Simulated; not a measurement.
Reactions of `N[SiH2]BF`.

Calculated with an electronic-structure code (gas phase, PBE0-D4/def2-TZVP geometries, no zero-point term in ΔE). CCSD(T)/CBS is the MP2 limit (def2-TZVPP, def2-QZVPP) plus CCSD(T) − MP2 in def2-TZVPP, frozen cores. This one scheme is used for every species. def2 core potentials past Kr. For In, Mg outer-core shells are correlated without core-valence functions, which leaves a few kJ/mol of doubt a bond. Each species was taken in one conformer, which may not be the lowest.

```
                                                                     reaction  CCSD(T)/CBS(def2) (kJ/mol)
                                    `N[SiH2]BF` + `OBO` → `OBOBF` + `N[SiH3]`                           ?
`N[SiH2]BF` + `[SiH3][SiH2]N[SiH2]Cl` → `N[SiH2]N[SiH2]Cl` + `FB[SiH2][SiH3]`                         -38
                          `N[SiH2]BF` + `CC(F)C=N` → `CB[SiH2]N` + `N=CC(F)F`                         158
                   `N[SiH2]BF` + `C[S][Mg][F]` → `N[SiH2]B(F)F` + `C[S][MgH]`                          17
                              `N[SiH2]BF` + `[InH3]` → `N[SiH2][InH2]` + `BF`                         -57
                                          `N[SiH2]BF` + H₂ → `BF` + `N[SiH3]`                           ?
            `N[SiH2]BF` + `FBO[SiH2][SiH3]` → `N[SiH2]OBF` + `FB[SiH2][SiH3]`                         -42
                      `N[SiH2]BF` + `OCOC[SiH3]` → `FBOC[SiH3]` + `N[SiH2]CO`                           ?
                          `N[SiH2]BF` + acetic acid → `CC(=O)OBF` + `N[SiH3]`                        -147
                                    `N[SiH2]BF` + `OCO` → `N[SiH2]OCO` + `BF`                        -137
```

Task: Fill in the missing values. (Estimate.)

Result: Computed: `N[SiH2]BF` + `OBO` → `OBOBF` + `N[SiH3]`: -157.1 kJ/mol; `N[SiH2]BF` + H₂ → `BF` + `N[SiH3]`: -50.3 kJ/mol; `N[SiH2]BF` + `OCOC[SiH3]` → `FBOC[SiH3]` + `N[SiH2]CO`: -212.8 kJ/mol.

Largest T1 diagnostic: 0.015, for `CC(=O)OBF`.

Wall times of runs on species here (2 to 13 atoms): PBE0-D4/def2-TZVPP single point (26 runs), 0.05 to 8 s each on 2 to 4 threads; MP2/def2-QZVPP single point (19 runs), 8.5 to 45 s each on 2 to 4 threads; PBE0-D4/def2-TZVP relaxation (26 runs), 0.15 s to 3 min each on 2 to 4 threads; CCSD(T)/def2-TZVPP single point (26 runs), 0.1 s to 9.4 min each on 2 to 4 threads, plus one NVIDIA H100 GPU for one of the runs. They ran on various AMD EPYC and Arm Neoverse processors (where recorded). Some hosts and some GPUs were shared, and the program was a development build.
